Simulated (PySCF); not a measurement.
CHBFNO (SMILES O=C=NBF), singlet, at a GFN2-xTB geometry; BHANDHLYP/6-31G in PySCF.

Starting point, a job that works:

Input for PySCF:
```python
from pyscf import gto, scf, dft

mol = gto.M(
    atom='''
B    -0.220279   -1.058189    0.904804
F     0.984026   -1.098213    1.436016
H    -1.040322   -1.804465    1.270486
N    -0.487020   -0.114224   -0.092190
C    -0.286048    0.782207   -0.852795
O    -0.198636    1.635706   -1.619570
''',
    basis='6-31g',
    charge=0,
    spin=0,
    verbose=3,
)

mf = dft.RKS(mol)
mf.xc = 'bhandhlyp'
mf.kernel()
```

It converges to -293.21922 Eh.

Edit:
```diff
 mf = dft.RKS(mol)
-mf.xc = 'bhandhlyp'
+mf.xc = '0.5*HF + B88, LYP'
 mf.kernel()
```

What happens when this is run?

The exchange weights add up to more than one. The run ends without an error, but with the wrong result: -310.71724 Eh against -293.21922 Eh for the correct input (-17.50 Eh). Signs: functional in use 0.5*HF + B88, LYP in place of bhandhlyp.

Edit:
```diff
 mf = dft.RKS(mol)
-mf.xc = 'bhandhlyp'
+mf = mf.define_xc_('0.5*HF + 0.5*B88, LYP', xctype='GGA')
 mf.kernel()
```

Predict the outcome of the edited job.

The hybrid was given through define_xc_ with an HF term. The run ends without an error, but the exact-exchange term is dropped: -276.25236 Eh against -293.21922 Eh for the correct input.
